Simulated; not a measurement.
The neodymium ion Nd4+, configuration [Kr] 4d10 4f2 5s2 5p5.5 5f0.5 (fractional occupations, a model configuration). Method: Dirac Kohn-Sham, PBE, spin-unpolarised, spherical densities, finite nucleus; open shells are shared between the two j in proportion to 2j + 1; Fermi nuclear charge, rms radius 4.9123 fm; computed with a radial shooting solver on a logarithmic mesh with Libxc functionals.

Unscreened Slater integrals over Kohn-Sham orbitals (cm^-1). Large and small components are both included.

| integral | value |
|---|---|
| F0(5f7/2,5f7/2) | 55930 |
| F2(5f7/2,5f7/2) | 29594 |
| F4(5f7/2,5f7/2) | 19786 |
| F6(5f7/2,5f7/2) | 14666 |
| F0(5f7/2,5f5/2) | 56017 |
| F2(5f7/2,5f5/2) | 29640 |
| F4(5f7/2,5f5/2) | 19813 |
| G2(5f7/2,5f5/2) | 29636 |
| G4(5f7/2,5f5/2) | 19811 |
| G6(5f7/2,5f5/2) | 14683 |
| F0(5f7/2,4f7/2) | 74158 |
| F2(5f7/2,4f7/2) | 12509 |
| F4(5f7/2,4f7/2) | 5392.4 |
| F6(5f7/2,4f7/2) | 3392.0 |
| G0(5f7/2,4f7/2) | 4801.8 |
| G2(5f7/2,4f7/2) | 5003.1 |
| G4(5f7/2,4f7/2) | 3655.2 |
| G6(5f7/2,4f7/2) | 2772.3 |
| F0(5f7/2,4f5/2) | 74209 |
| F2(5f7/2,4f5/2) | 12439 |
| F4(5f7/2,4f5/2) | 5362.1 |
| G2(5f7/2,4f5/2) | 4993.4 |
| G4(5f7/2,4f5/2) | 3642.6 |
| G6(5f7/2,4f5/2) | 2761.6 |
| F0(5f5/2,5f5/2) | 56104 |
| F2(5f5/2,5f5/2) | 29686 |
| F4(5f5/2,5f5/2) | 19840 |
| F0(5f5/2,4f7/2) | 74337 |
| F2(5f5/2,4f7/2) | 12545 |
| F4(5f5/2,4f7/2) | 5395.8 |
| G2(5f5/2,4f7/2) | 4963.4 |
| G4(5f5/2,4f7/2) | 3632.5 |
| G6(5f5/2,4f7/2) | 2756.6 |
| F0(5f5/2,4f5/2) | 74388 |
| F2(5f5/2,4f5/2) | 12473 |
| F4(5f5/2,4f5/2) | 5364.6 |
| G0(5f5/2,4f5/2) | 4775.4 |
| G2(5f5/2,4f5/2) | 4972.4 |
| G4(5f5/2,4f5/2) | 3632.2 |
| F0(4f7/2,4f7/2) | 225370 |
| F2(4f7/2,4f7/2) | 108190 |
| F4(4f7/2,4f7/2) | 68077 |
| F6(4f7/2,4f7/2) | 49031 |
| F0(4f7/2,4f5/2) | 226220 |
| F2(4f7/2,4f5/2) | 108590 |
| F4(4f7/2,4f5/2) | 68330 |
| G2(4f7/2,4f5/2) | 108390 |
| G4(4f7/2,4f5/2) | 68214 |
| G6(4f7/2,4f5/2) | 49131 |
| F0(4f5/2,4f5/2) | 227070 |
| F2(4f5/2,4f5/2) | 109000 |
| F4(4f5/2,4f5/2) | 68589 |

Timing: the run behind this took 0.2 s (wall time) on one thread (processor not recorded).
